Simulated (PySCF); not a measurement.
C2H5BO2 (SMILES BOC(C)=O), singlet, at a GFN2-xTB geometry; HF/6-31G, C-PCM(methanol) (PySCF).

Here is a job for PySCF.
```python
from pyscf import gto, scf, solvent

mol = gto.M(
    atom='''
B    -1.414586    1.312637    0.504331
H    -1.023455    1.561539    1.583354
H    -2.382834    1.783294    0.047179
O    -0.796595    0.413301   -0.277546
C     0.400719   -0.181197   -0.035558
C     0.450660   -1.569369   -0.608981
O     1.298597    0.374870    0.524628
H     1.417337   -2.020226   -0.406835
H     0.280671   -1.517894   -1.682365
H    -0.343070   -2.171879   -0.172405
''',
    basis='6-31g',
    charge=0,
    spin=0,
    verbose=4,
)

mf = scf.RHF(mol)
mf = mf.PCM()
mf.with_solvent.method = 'C-PCM'
mf.with_solvent.eps = 32.613
mf.kernel()
```

Predict the main parts of the log of this PySCF run.


```
PySCF version 2.14.0

[INPUT] verbose = 4
[INPUT] num. atoms = 10
[INPUT] num. electrons = 38
[INPUT] charge = 0
[INPUT] spin (= nelec alpha-beta = 2S) = 0
[INPUT] symmetry False subgroup None
[INPUT] Mole.unit = angstrom
[INPUT] Symbol           X                Y                Z      unit          X                Y                Z       unit  Magmom
[INPUT]  1 B     -1.414586000000   1.312637000000   0.504331000000 AA   -2.673180119644   2.480524430971   0.953047466128 Bohr   0.0
[INPUT]  2 H     -1.023455000000   1.561539000000   1.583354000000 AA   -1.934049650817   2.950881042827   2.992105418235 Bohr   0.0
[INPUT]  3 H     -2.382834000000   1.783294000000   0.047179000000 AA   -4.502903660302   3.369937259580   0.089155388831 Bohr   0.0
[INPUT]  4 O     -0.796595000000   0.413301000000  -0.277546000000 AA   -1.505346382198   0.781025697009  -0.524485926969 Bohr   0.0
[INPUT]  5 C      0.400719000000  -0.181197000000  -0.035558000000 AA    0.757249162910  -0.342412704593  -0.067194881537 Bohr   0.0
[INPUT]  6 C      0.450660000000  -1.569369000000  -0.608981000000 AA    0.851623975296  -2.965677598383  -1.150807305064 Bohr   0.0
[INPUT]  7 O      1.298597000000   0.374870000000   0.524628000000 AA    2.453992676182   0.708401632316   0.991403237278 Bohr   0.0
[INPUT]  8 H      1.417337000000  -2.020226000000  -0.406835000000 AA    2.678378756213  -3.817673849726  -0.768806727887 Bohr   0.0
[INPUT]  9 H      0.280671000000  -1.517894000000  -1.682365000000 AA    0.530391321108  -2.868403946121  -3.179209091554 Bohr   0.0
[INPUT] 10 H     -0.343070000000  -2.171879000000  -0.172405000000 AA   -0.648308341555  -4.104256485694  -0.325798232506 Bohr   0.0

nuclear repulsion = 163.64757850469
number of shells = 35
number of NR pGTOs = 130
number of NR cGTOs = 55
basis = 6-31g
ecp = {}

******** <class 'pyscf.solvent._attach_solvent.PCMRHF'> ********
method = PCMRHF
initial guess = minao
damping factor = 0
level_shift factor = 0
DIIS = <class 'pyscf.scf.diis.CDIIS'>
diis_start_cycle = 1
diis_space = 8
diis_damp = 0
SCF conv_tol = 1e-09
SCF conv_tol_grad = None
SCF max_cycles = 50
direct_scf = True
direct_scf_tol = 1e-13
******** <class 'pyscf.solvent.pcm.PCM'> (In testing) ********

WARN: PCM is an experimental feature. It is still in testing.
Features and APIs may be changed in the future.

lebedev_order = 29 (302 grids per sphere)
eps = 32.613
frozen = False
Set gradient conv threshold to 3.16228e-05
Initial guess from minao.
PCM E_diel = -0.000300966393977637
Solvent Energy = -0.000300966393977637
init E= -253.956872755656
  HOMO = -0.336332750541414  LUMO = 0.0327836585927135  gap/eV = 10.04417
PCM E_diel = -0.0223170808939425
Solvent Energy = -0.0223170808939425
cycle= 1 E= -252.840189204075  delta_E= 1.12  |g|= 0.757  |ddm|= 2.88
  HOMO = -0.392192888715174  LUMO = 0.0799429345377014  gap/eV = 12.84747
PCM E_diel = -0.00741992074541752
Solvent Energy = -0.00741992074541752
cycle= 2 E= -252.936474383251  delta_E= -0.0963  |g|= 0.52  |ddm|= 1.08
  HOMO = -0.46301584875774  LUMO = 0.100350248610421  gap/eV = 15.32997
PCM E_diel = -0.0120923960519325
Solvent Energy = -0.0120923960519325
cycle= 3 E= -252.986756409235  delta_E= -0.0503  |g|= 0.0588  |ddm|= 0.459
  HOMO = -0.454708650190952  LUMO = 0.112320413186555  gap/eV = 15.42965
PCM E_diel = -0.0113963424153409
Solvent Energy = -0.0113963424153409
cycle= 4 E= -252.988157996459  delta_E= -0.0014  |g|= 0.0295  |ddm|= 0.0984
  HOMO = -0.457531996362454  LUMO = 0.112808379318553  gap/eV = 15.51975
PCM E_diel = -0.0114138394186627
Solvent Energy = -0.0114138394186627
cycle= 5 E= -252.988409942437  delta_E= -0.000252  |g|= 0.00849  |ddm|= 0.0388
  HOMO = -0.459683086097797  LUMO = 0.111770740829895  gap/eV = 15.55005
PCM E_diel = -0.011315879070708
Solvent Energy = -0.011315879070708
cycle= 6 E= -252.988458440795  delta_E= -4.85e-05  |g|= 0.00398  |ddm|= 0.0198
  HOMO = -0.459842231453192  LUMO = 0.112084826414221  gap/eV = 15.56293
PCM E_diel = -0.0112599173400542
Solvent Energy = -0.0112599173400542
cycle= 7 E= -252.98847005747  delta_E= -1.16e-05  |g|= 0.00112  |ddm|= 0.0118
  HOMO = -0.459997085309357  LUMO = 0.112223366409448  gap/eV = 15.57091
PCM E_diel = -0.0112377434695552
Solvent Energy = -0.0112377434695552
cycle= 8 E= -252.988470933884  delta_E= -8.76e-07  |g|= 0.000282  |ddm|= 0.00281
  HOMO = -0.460030590805951  LUMO = 0.112191854242508  gap/eV = 15.57097
PCM E_diel = -0.0112317780803356
Solvent Energy = -0.0112317780803356
cycle= 9 E= -252.988470984258  delta_E= -5.04e-08  |g|= 4.42e-05  |ddm|= 0.000646
  HOMO = -0.460030566060431  LUMO = 0.112193835711424  gap/eV = 15.57102
PCM E_diel = -0.0112312600438076
Solvent Energy = -0.0112312600438076
cycle= 10 E= -252.988470985399  delta_E= -1.14e-09  |g|= 1.16e-05  |ddm|= 9.15e-05
  HOMO = -0.46003254228093  LUMO = 0.112192483262484  gap/eV = 15.57104
PCM E_diel = -0.0112311592556367
Solvent Energy = -0.0112311592556367
cycle= 11 E= -252.98847098547  delta_E= -7.03e-11  |g|= 3.88e-06  |ddm|= 2.29e-05
  HOMO = -0.460032794297141  LUMO = 0.112192210935243  gap/eV = 15.57104
PCM E_diel = -0.0112311670206743
Solvent Energy = -0.0112311670206743
Extra cycle  E= -252.988470985473  delta_E= -3.69e-12  |g|= 1.86e-06  |ddm|= 5.13e-06
converged SCF energy = -252.988470985473
```
